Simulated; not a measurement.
Correlation energies from several functionals, in hartree. Species: Zn2+ [Ar] 3d10; He+ 1s1; Am [Rn] 5f7 7s2; Tl2+ [Xe] 4f14 5d10 6s1; U85+ [He] 2s2 2p3. Calculated with a radial shooting solver on a logarithmic mesh with Libxc functionals: non-relativistic Kohn-Sham, PBE, spin-polarised, spherical densities, point nucleus. Every spin shell is full or empty, so the densities are truly spherical. Functionals are evaluated on that one density, not self-consistently.

| functional | Zn2+ | He+ | Am | Tl2+ | U85+ |
|---|---|---|---|---|---|
| PW92 | -2.5728 | -0.029360 | -10.017 | -8.3462 | -0.96293 |
| VWN5 | -2.5852 | -0.029302 | -10.056 | -8.3804 | -0.96480 |
| PZ | -2.5683 | -0.029483 | -10.021 | -8.3526 | -0.94620 |
| PBE | -1.3592 | -0.0060735 | -5.9723 | -4.9159 | -0.23088 |
| PBEsol | -1.5542 | -0.0083435 | -6.6658 | -5.4976 | -0.28798 |
| OP (B88) | -1.3342 | 0 | -5.0639 | -4.2585 | -0.30232 |
| TPSS | -1.3623 | 0 | -5.9702 | -4.9123 | -0.23708 |
| B95 | -1.6308 | 0 | -7.4560 | -6.1055 | -0.45385 |

Timing: 5 timed runs behind this took 0.11 to 0.5 s of wall time each (median 0.25 s), on one thread (processor not recorded).
